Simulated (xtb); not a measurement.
C5H4N (SMILES [c]1ccccn1), doublet, geometry from GFN2-xTB, atoms displaced at random by about 0.06 Å a coordinate; GFN2-xTB (xtb).

A correct input:

The xtb input:
```
$ xtb mol.xyz --gfn 2 --chrg 0 --uhf 1 --opt --json

# file mol.xyz
10

N     -0.11476984     0.11347921     1.35807694
C      0.05039278     0.02894397    -1.28081096
C     -0.03147772     1.08221857     0.64358799
C      0.00090832    -1.06659504     0.73742717
C      0.03002292    -1.13957599    -0.62718405
C     -0.01715718     1.30411375    -0.64237749
H     -0.07080023    -0.01599631    -2.44050559
H      0.09527127    -2.03777771     1.47450951
H     -0.02497929    -2.09757844    -1.26076301
H      0.03190920     2.14044913    -1.27118019
```

It converges to -15.55081 Eh.

Edit:
```diff
-$ xtb mol.xyz --gfn 2 --chrg 0 --uhf 1 --opt --json
+$ xtb mol.xyz --gfn 3 --chrg 0 --uhf 1 --opt --json
```

Task: Predict the outcome of the edited job.

Result: --gfn 3 names no method. The program accepts it and gives the same energy as the correct input, -15.55081 Eh, so here the slip does no harm.

Edit:
```diff
-$ xtb mol.xyz --gfn 2 --chrg 0 --uhf 1 --opt --json
+$ xtb mol.xyz --gfn 2 --chrg 0 --uhf 1 --opt --cycles 2 --json
```

Task: What does the program do after this edit?

Result: --cycles 2 stops the optimiser early. The run doesn't converge: `*** FAILED TO CONVERGE GEOMETRY OPTIMIZATION IN 2 ITERATIONS ***`.

Edit:
```diff
-$ xtb mol.xyz --gfn 2 --chrg 0 --uhf 1 --opt --json
+$ xtb mol.xyz --gfn 2 --chrg 0 --uhf 1 --opt --charge=0 --json
```

Task: Predict the outcome of the edited job.

Result: An option is misspelt. The program ignores the option; the run is otherwise unchanged.
